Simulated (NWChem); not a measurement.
```tsv
	SMILES	formula	geometry optimised at
A	[Si@H]1(OCC1)N	C2H7NOSi	B3LYP/6-31G* (spherical d)
B	FC1=C(F)C(F)(F)C1(F)F	C4F6	PBE0/def2-SVP
C	OB(O)C[SiH3]	CH7BO2Si	PBE-D3(BJ)/def2-SVP
D	[NH2][Pb][Cl]	PbNH2Cl, singlet	PBE0/def2-SVP
```

Rank by dipole moment, lowest first, as NWChem gives it at B3LYP/def2-SVP; def2 core potentials past Kr. Flexible species stand in one conformer each, which need not be the lowest.

B (1.32 D), A (1.76 D), C (2.61 D), D (3.81 D)
